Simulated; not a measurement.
## A barrier at the coupled-cluster level

Start structure (C3H13BSi, closed shell), relaxed at PBE0-D4/def2-TZVP:

B1  (-0.543, -0.193, -0.819)
C2  (0.699, 0.431, -1.549)
C3  (-1.772, 0.714, -0.453)
C4  (-0.632, -1.749, -0.620)
Si5  (1.526, 0.539, 2.373)
H6  (0.274, 0.013, 1.773)
H7  (1.196, 1.660, 3.288)
H8  (2.428, 1.022, 1.298)
H9  (2.195, -0.545, 3.136)
H10  (1.626, -0.134, -1.420)
H11  (0.476, 0.405, -2.626)
H12  (0.881, 1.481, -1.305)
H13  (-2.426, 0.734, -1.339)
H14  (-2.385, 0.327, 0.364)
H15  (-1.513, 1.756, -0.248)
H16  (0.337, -2.242, -0.515)
H17  (-1.082, -2.160, -1.537)
H18  (-1.285, -2.058, 0.200)
(Å)

The step: C₃H₉B ([CH3][B]([CH3])[CH3]) + SiH₄ → C₂H₇B ([CH3][BH][CH3]) + CH₆Si ([CH3][SiH3]); bonds formed: B1–H6, C2–Si5; bonds broken: B1–C2, Si5–H6. Program: an electronic-structure code. Basis: def2-TZVPP and def2-QZVPP. Cores are frozen in the correlated methods. Extrapolation: Hartree–Fock as exp(−7.88 √X), correlation as X^−2.97. Energies below are by CCSD(T) at an estimated basis limit (MP2 extrapolated from triple and quadruple zeta, plus CCSD(T) − MP2 in triple zeta).

Problem. What are the electronic barrier and the energy of the step, from the start structure to the end structure? (An estimate is asked for; the value comes from the calculation.)

Solution. The calculation gives: Barrier 102.4 kJ/mol; step energy 4.2 kJ/mol (uphill); reverse barrier, their difference, 98.2 kJ/mol. Barrier and step energy count from the start structure, the reverse barrier from the end structure.

The saddle point: One imaginary mode of 159i cm⁻¹.
```
  pair  start (Å)  saddle (Å)  end (Å)
 B1–H6       2.73        1.25     1.20
C2–Si5       4.01        2.11     1.87
 B1–C2       1.57        1.79     3.86
Si5–H6       1.48        1.73     3.76
```

Zero-point energy (harmonic, PBE0-D4): ZPE is 378.9 kJ/mol at the start and 396.6 kJ/mol at the saddle, so the barrier goes from 102.4 to 120.1 kJ/mol.

No T1 diagnostic of these runs exceeds 0.010. The start structure is not quite a true minimum (one mode of 86i cm⁻¹).

Ligand swaps between two centres remove the fluorinated layer in thermal atomic layer etching, and scramble precursors in the gas phase.

Labels in which every atom is bracketed show which atoms are joined, not bond orders.

For scale, one of the runs: CCSD(T)/def2-TZVPP, 348 basis functions, launched by `dft run in.yaml --threads 4 --pin off --events-out ev --progress --plain --max-ram 66560MiB --backend cuda --devices 0, --max-vram 37GiB`. The run took 16 s on 4 CPU threads of an AMD EPYC 7R13 and a share of one NVIDIA H100 (shared host), with 0.83 GiB of host memory at its peak.
